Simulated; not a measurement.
Sr+, configuration [Kr] 5p1 (not the ground configuration).

Method: scalar-relativistic Kohn-Sham, XLYP, spin-polarised, spherical densities, finite nucleus; open shells are filled with parallel spins first (spin-orbit coupling, left out, can overturn this in heavy ions); Fermi nuclear charge, rms radius 4.224 fm; computed with a radial shooting solver on a logarithmic mesh with Libxc functionals.

Energy parts (eV):
| part | energy |
|---|---|
| total | -86532.388 |
| kinetic | 88740.576 |
| electron-nucleus | -208094.966 |
| Hartree | 35695.929 |
| exchange-correlation | -2873.927 |

Orbitals (lengths in bohr, moments of r in powers of bohr; <r^-3> diverges for s and p1/2; r(max) is where P^2 peaks):
| orbital | occ. | eigenvalue (eV) | <1/r> | <r> | <r^-3> | r(max) |
|---|---|---|---|---|---|---|
| 1s up | 1 | -15949.99 | 39.00 | 0.03916 | - | 0.02553 |
| 1s down | 1 | -15949.98 | 39.00 | 0.03916 | - | 0.02553 |
| 2s up | 1 | -2166.195 | 8.703 | 0.1725 | - | 0.1451 |
| 2s down | 1 | -2166.189 | 8.703 | 0.1725 | - | 0.1451 |
| 2p up | 3 | -1925.874 | 8.498 | 0.1504 | 1804 | 0.1160 |
| 2p down | 3 | -1925.864 | 8.498 | 0.1504 | 1804 | 0.1160 |
| 3s up | 1 | -341.0849 | 2.917 | 0.4922 | - | 0.4357 |
| 3s down | 1 | -341.0716 | 2.917 | 0.4922 | - | 0.4357 |
| 3p up | 3 | -263.5591 | 2.762 | 0.4986 | 279.2 | 0.4306 |
| 3p down | 3 | -263.5442 | 2.762 | 0.4986 | 279.2 | 0.4306 |
| 3d up | 5 | -135.5037 | 2.507 | 0.4984 | 35.27 | 0.3763 |
| 3d down | 5 | -135.4870 | 2.508 | 0.4984 | 35.27 | 0.3763 |
| 4s up | 1 | -48.2531 | 0.9942 | 1.353 | - | 1.188 |
| 4s down | 1 | -48.1895 | 0.9940 | 1.353 | - | 1.188 |
| 4p up | 3 | -30.0780 | 0.8527 | 1.559 | 31.52 | 1.322 |
| 4p down | 3 | -30.0193 | 0.8524 | 1.559 | 31.50 | 1.323 |
| 5p up | 1 | -6.1742 | 0.2676 | 4.740 | 3.174 | 4.216 |

The highest occupied level is 5p up at -6.174 eV. Summed over all electrons, <r^2> = 51.82 bohr^2, which gives a Langevin (diamagnetic) susceptibility term of -41 x 10^-6 cm^3/mol.

Timing: the calculation behind this took 0.22 s (wall time) on one thread (processor not recorded).
